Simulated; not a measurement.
Energy difference R1 + R2 → P1, each structure at its B3LYP-D3(BJ)/def2-TZVP stationary point, reached from a drawn start (curvature not checked).
P1, H6O4Si (SMILES O.O[SiH](O)O) (charge 0, multiplicity 1, Z-matrix in Å and degrees):
```
Si
O 1 1.6217
H 2 0.9762 1 116.99
O 1 1.6381 2 112.87 3 -121.02
H 4 0.9613 1 117.99 2 36.64
O 1 1.6682 2 105.41 3 0.61
H 6 0.9608 1 117.30 2 -167.89
H 1 1.4677 2 112.82 3 120.71
O 3 1.8692 2 155.22 1 1.47
H 9 0.9624 3 119.46 2 -110.82
H 9 0.9723 10 106.39 3 -97.33
```
R1, H4O3Si (SMILES O[SiH](O)O) (charge 0, multiplicity 1):
```xyz
8

O      0.4279    -0.0781    -1.5190
Si     0.1561     0.0585     0.0881
O     -1.0608     1.1257     0.3239
O     -0.3073    -1.3997     0.6664
H      1.0287    -0.7573    -1.8346
H      1.3796     0.5168     0.7771
H     -0.9997     1.9981    -0.0722
H     -0.6245    -1.4639     1.5703
```
R2, H2O (SMILES O) (charge 0, multiplicity 1):
```xyz
3

O      0.00000     0.00000     0.38963
H      0.00000     0.76501    -0.19481
H      0.00000    -0.76501    -0.19481
```

P less R. No zero-point or thermal terms. One arrangement of each flexible species, with no search for the lowest. No counterpoise correction.

Correlated levels freeze the cores.

Codes used: unnamed code (Gaussian basis) for Hartree–Fock, density functionals and correlated methods. No computed number here is a measurement.

Total energies in hartree:

| structure | PBE/def2-TZVPPD | r2SCAN/def2-TZVPPD | CCSD(T)/aug-cc-pV(T+d)Z |
|---|---|---|---|
| P1 | -593.852862 | -594.155477 | -593.404061 |
| R1 | -517.453860 | -517.713711 | -517.045048 |
| R2 | -76.383563 | -76.425530 | -76.342293 |

Work out the reaction energy at each level in kcal/mol (1 hartree = 627.50947 kcal/mol), and say how far PBE/def2-TZVPPD lies from CCSD(T)/aug-cc-pV(T+d)Z.


- PBE/def2-TZVPPD: (-593.852862) − (-517.453860) − (-76.383563) = -0.015439 hartree = -9.69 kcal/mol
- r2SCAN/def2-TZVPPD: (-594.155477) − (-517.713711) − (-76.425530) = -0.016236 hartree = -10.19 kcal/mol
- CCSD(T)/aug-cc-pV(T+d)Z: (-593.404061) − (-517.045048) − (-76.342293) = -0.016720 hartree = -10.49 kcal/mol
PBE/def2-TZVPPD less CCSD(T)/aug-cc-pV(T+d)Z: 0.80 kcal/mol. CCSD(T)/aug-cc-pV(T+d)Z is the level counted from, the highest shown, and no exact or measured value.

The program is a code for electronic structure.
